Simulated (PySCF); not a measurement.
# Two-component Hartree-Fock for At⁷⁴⁺ (astatine, charge +74)

Start: [Ne] 3s1; 3s1/2 filled at m_j = +1/2. Calculated with PySCF 2.14 in an even-tempered Gaussian basis (17 s from 28 bohr⁻², ratio 2.4; 14 p from 37 bohr⁻², ratio 2.4; 4 d from 120 bohr⁻², ratio 2.6; 4 f from 170 bohr⁻², ratio 2.6): generalised Hartree-Fock with the X2C-1e Hamiltonian and a Gaussian nucleus; one run each with spin-orbit coupling (SO) switched off, then screened by Boettger's factors.

| spinor shell | electrons | ε, spin-free (eV) | ε, screened SO (eV) | weight of nominal j (screened SO) | rms radius, screened SO (bohr) |
| --- | --- | --- | --- | --- | --- |
| 1s1/2 | 2 | -103441.8 | -103406.2 | 1.000 | 0.0172 |
| 2s1/2 | 2 | -24340.6 | -24331.7 | 1.000 | 0.0683 |
| 2p1/2 | 2 | -21767.3 | -23722.0 | 1.000 | 0.0575 |
| 3s1/2 | 1 | -10006.1 | -10004.5 | 1.000 | 0.163 |

(1) Where does 2p3/2 lie, and what is the 2p spin-orbit splitting (screened SO)?

```
   quantity     spin-free   screened SO
E (hartree)  -15448.20760  -15486.17240
        M_J           1/2           1/2
       ⟨J²⟩         0.750         0.750
       ⟨L²⟩         0.000         0.065
       ⟨S²⟩         0.750         0.815
```

Each row is a mean over spinors that exchange with the open shell spreads, by up to 21.350 eV (1s1/2).

Breit and QED terms are absent; they matter most for the inner s and p1/2 levels.

Densities and radii are taken from the X2C orbitals without a picture-change correction, which distorts them close to the nucleus.

Without spin-orbit coupling the j labels of p, d and f shells carry no meaning; the spin-free column gives the mean over the occupied spinors of each nl shell.

## Answers

(1) At -21038.8 eV, 2683.2 eV above 2p1/2.
